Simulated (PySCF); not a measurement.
**Finite-field polarisability of Ne²⁺ (neon, charge +2)**

[He] 2s2 2p4, high-spin 3P determinant. All numbers are calculated (PySCF 2.14, scalar relativity by spin-free X2C-1e, in aug-cc-pVDZ-DK (4s3p2d, 23 functions)). Frozen: 1s2. Energy changes in a uniform field (μhartree):

```json
{"axis": "x", "F (au)": "0.015", "HF": "-101.102", "MP2": "-101.504", "CCSD": "-101.387", "CCSD(T)": "-101.472"}
{"axis": "x", "F (au)": "0.03", "HF": "-404.407", "MP2": "-406.020", "CCSD": "-405.553", "CCSD(T)": "-405.891"}
{"axis": "y", "F (au)": "0.017", "HF": "-98.087", "MP2": "-101.017", "CCSD": "-101.773", "CCSD(T)": "-101.890"}
{"axis": "y", "F (au)": "0.034", "HF": "-392.389", "MP2": "-404.113", "CCSD": "-407.138", "CCSD(T)": "-407.608"}
```

By symmetry the remaining axis equals x.

(1) Derive α along x at CCSD(T) from the two fields.

(2) And the mean polarisability at each level?

A double-zeta set is small for polarisabilities.

Results:

(1) With ΔE = −αF²/2 − γF⁴/24, α = −(16 ΔE(F) − ΔE(2F))/(6F²) = 0.9020 bohr³.

(2) The components xx, yy, zz at CCSD(T) are 0.9020, 0.7051, 0.9020, the third axis being equal by symmetry to one of the two computed. Means: HF 0.8254, MP2 0.8345, CCSD 0.8356, CCSD(T) 0.8363 bohr³.
